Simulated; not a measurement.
Isoelectronic series with 9 electrons, each ion in its NIST ground configuration. Method: Dirac Kohn-Sham, PBEsol, spin-unpolarised, spherical densities, finite nucleus; open shells fill j = l - 1/2 first; Fermi nuclear charge, rms radius of each element as measured or else 0.836 A^(1/3) + 0.57 fm; computed with a radial shooting solver on a logarithmic mesh with Libxc functionals. Total energies (hartree) and mean radii <r> (bohr):

| ion | configuration | E (hartree) | 2p3/2 | 2p1/2 | 2s1/2 |
|---|---|---|---|---|---|
| F | [He] 2s2 2p5 | -99.44873 | 1.106 | 1.103 | 1.006 |
| Cl8+ | [He] 2s2 2p5 | -432.91803 | 0.3872 | 0.3851 | 0.4293 |
| Mn16+ | [He] 2s2 2p5 | -1011.25512 | 0.2380 | 0.2353 | 0.2707 |
| As24+ | [He] 2s2 2p5 | -1840.17039 | 0.1718 | 0.1684 | 0.1966 |
| Nb32+ | [He] 2s2 2p5 | -2928.36130 | 0.1342 | 0.1301 | 0.1533 |
| In40+ | [He] 2s2 2p5 | -4287.88615 | 0.1100 | 0.1051 | 0.1247 |
| La48+ | [He] 2s2 2p5 | -5934.9338 | 0.09303 | 0.08733 | 0.1043 |
| Tb56+ | [He] 2s2 2p5 | -7890.9746 | 0.08045 | 0.07392 | 0.08889 |
| Ta64+ | [He] 2s2 2p5 | -10184.4327 | 0.07074 | 0.06333 | 0.07672 |
| Tl72+ | [He] 2s2 2p5 | -12853.6496 | 0.06301 | 0.05466 | 0.06677 |
| Ac80+ | [He] 2s2 2p5 | -15950.5441 | 0.05669 | 0.04733 | 0.05839 |
| Bk88+ | [He] 2s2 2p5 | -19548.2793 | 0.05142 | 0.04096 | 0.05116 |
| Db96+ | [He] 2s2 2p5 | -23752.2311 | 0.04694 | 0.03528 | 0.04477 |

Run times: 13 timed runs behind this needed 0.06 to 0.07 s of wall time each (median 0.06 s), on one thread (processor not recorded).
